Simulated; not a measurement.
Vertical ionisation from total energies

System: dimethyltin dichloride, Sn(CH3)2Cl2, singlet, at a GFN2-xTB geometry (such geometries of metal compounds can be far from the true shape) (all electrons, no relativity). Level: B3LYP/STO-3G. Sums are taken with unrounded values, so a last digit can differ.

Total energies at one geometry, open shells unrestricted:

```
state                           E (Eh)
-------------------------  -----------
charge +0, multiplicity 1  -6954.74191
charge +1, multiplicity 2  -6954.43282
charge +0, multiplicity 3  -6954.48409
```

Problem. Work out the vertical ionisation energy, the singlet-triplet gap.

Solution. IP = E(+1) - E(0) = 0.30908 Eh × 27.2114 eV/Eh = 8.41 eV. The triplet lies 0.25782 Eh = 7.02 eV above the singlet. All are values of this method in this basis, for the states on which the SCF converged; none is measured.
